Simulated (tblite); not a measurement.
C₅H₁₄OSi₃.
Bonds: C1–O2, O2–C3, C3–C4, C4–C5 (double), C5–Si6, Si6–C7, C7–Si8, C7–Si9, C4–C7. Hydrogens: H10, H11, H12 on C1; H13, H14 on C3; H15 on C5; H16, H17 on Si6; H18, H19, H20 on Si8; H21, H22, H23 on Si9.

Structure optimised with GFN2-xTB, isolated species.

Q: Give the optimised bond lengths and angles.

A: 
```tsv
bond	length (Å)	order
C1–O2	1.400	single
O2–C3	1.411	single
C3–C4	1.490	single
C4=C5	1.340	double
C5–Si6	1.878	single
Si6–C7	1.947	single
C7–Si8	1.895	single
C7–Si9	1.905	single
C4–C7	1.499	single
C1–H10, C1–H11	1.093	single
C1–H12	1.098	single
C3–H13, C3–H14	1.103	single
C5–H15	1.078	single
Si6–H16, Si6–H17	1.462	single
Si8–H18, Si8–H20, Si9–H22	1.471	single
Si8–H19, Si9–H21, Si9–H23	1.462	single
```

Bonds in one row agree within 0.01 Å and their mean is given. Orders are formal, as drawn. A selection of angles:
```tsv
angle	degrees
C1–O2–C3	114.3
O2–C3–C4	107.0
C3–C4–C5	131.1
C3–C4–C7	121.9
C5–C4–C7	107.0
C4–C5–Si6	93.6
C5–Si6–C7	73.3
Si6–C7–Si8	116.0
Si6–C7–Si9	117.4
Si8–C7–Si9	111.1
C4–C7–Si6	86.1
C4–C7–Si8	112.2
```

Torsions: C1–O2–C3–C4 168° (antiperiplanar); O2–C3–C4–C5 130° (anticlinal); C3–C4–C5–Si6 -176° (antiperiplanar); C4–C5–Si6–C7 -1° (synperiplanar); C5–Si6–C7–Si8 -112° (anticlinal); C3–C4–C7–Si6 177° (antiperiplanar). The mirror-image conformer, all signs reversed, is as good.

The 4 C–Si bonds span 1.878 Å (C5–Si6, drawn single) to 1.947 Å (Si6–C7, drawn single), a spread of 0.069 Å. The 4-membered ring C4–C5–Si6–C7 has internal angles of 73.3° to 107.0°; it is planar, 0.01 Å rms from its mean plane, widest ring torsion 1°. Si6 (SiH2 silicon) has angles from 73.3° to 118.1°. The C–C distances run from 1.340 Å (C4=C5, drawn double) to 1.499 Å (C4–C7, drawn single), a spread of 0.159 Å. Of the pairs four or more bonds apart, O2···Si9 is among the closest relative to their van der Waals radii: 2.75 Å, 76 % of the sum of Bondi's values. Si8 (SiH3 silicon) is tetrahedral (angles from 107.1° to 111.9°). O2 (ether oxygen) is bent (angle 114.3°).

Point group: C1 (no symmetry element, even within 0.4 Å). Its GFN2-xTB frequencies are all real (lowest 33 cm⁻¹). The numbers are those of one conformer. 3 starts were optimised and ended at 0.00, 0.47 and 1.24 kcal/mol (GFN2-xTB); the lowest of these is shown.

These are computed values.

Wall-clock times with 23 atoms in the input: GFN2-xTB harmonic vibrations run, 1.3 s; GFN2-xTB geometry optimisation, 1.5 s. They ran on one thread of Arm Neoverse V2. The times give a sense of scale, and aren't a controlled comparison. The hosts were shared with other jobs, which can slow a run.
